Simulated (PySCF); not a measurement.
# Diatomics of P with the sixth-period p block

HF with triple-zeta basis sets in PySCF, for the lowest determinant that a PBE0 search found; no spin–orbit coupling. De refers to high-spin ground-configuration atoms. A positive dipole means M(−)P(+).

```tsv
M	basis	reference	state (unpaired electrons)	Re (Å)	ωe (cm⁻¹)	De (eV)	μ (D)
Tl	x2c-TZVPPall	UHF	triplet (π ↑↑)	2.742	227	0.69	-3.26
Bi	def2-TZVPP	RHF	singlet (closed shell)	2.226	543	-0.31	-2.28
At	x2c-TZVPPall	UHF	triplet (π ↑↑)	2.510	336	0.81	0.34
```

The shortest bond is that of BiP (2.226 Å), the longest that of TlP (2.742 Å).

The rows differ in basis set, which adds steps of its own.

Relativity is treated differently too: Tl spin-free X2C; Bi scalar-relativistic core potentials; At spin-free X2C.

The state changes along the series, so neighbouring rows are not always alike in their bonding.

Spin–orbit coupling is left out, which matters for elements this heavy, above all for dissociation energies. Where the molecule has an RHF reference, its open-shell atoms are computed with UHF. Hartree–Fock leaves out correlation, which carries a large part of most bond energies and some tenths to 1 eV of ionisation energies. A negative De means that the minimum lies above the separated atoms at that level. States were picked by a PBE0 search and need not be the measured ground states.
